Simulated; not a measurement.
Reactions of C$_{2}$H$_{6}$O$_{2}$, SMILES `CC(O)O`.

Gas-phase electronic energies from the program, PBE0-D4/def2-TZVP geometries. CCSD(T)/CBS is the MP2 limit (def2-TZVPP, def2-QZVPP) plus CCSD(T) − MP2 in def2-TZVPP, frozen cores. This one scheme is used for every species. DFT in def2-TZVPP. One conformer a species, not always the lowest.

| reaction | CCSD(T)/CBS(def2) (kJ/mol) |
| --- | --- |
| `CC(O)O` + `COB(O)F` → `COB(F)OC` + `OCO` | 77 |
| `CC(O)O` + H–F → `OC(O)F` + CH₄ | ? |
| `CC(O)O` + `N[SiH](N)S` → `CN[SiH](N)S` + `OCO` | 62 |
| `CC(O)O` + `O[SiH3]` → `CC(O)O[SiH3]` + H₂O | 5 |
| `CC(O)O` + H–F → `CC(O)F` + H₂O | -4 |
| `CC(O)O` + HCl → `OC(O)Cl` + CH₄ | ? |

(1) Fill in the missing values. (Best estimate.)

Largest T1 diagnostic: 0.012, for `COB(F)OC`.

## Answers

(1) The calculation gave: `CC(O)O` + H–F → `OC(O)F` + CH₄: +3.7 kJ/mol; `CC(O)O` + HCl → `OC(O)Cl` + CH₄: +21.1 kJ/mol.

Wall times of runs on species here: PBE0-D4/def2-TZVP vibrational analysis (12 runs), 0.8 s to 3.9 min each. They ran on 2 to 4 threads of various Arm Neoverse and Intel Xeon processors (where recorded). Some shared hosts; development build.
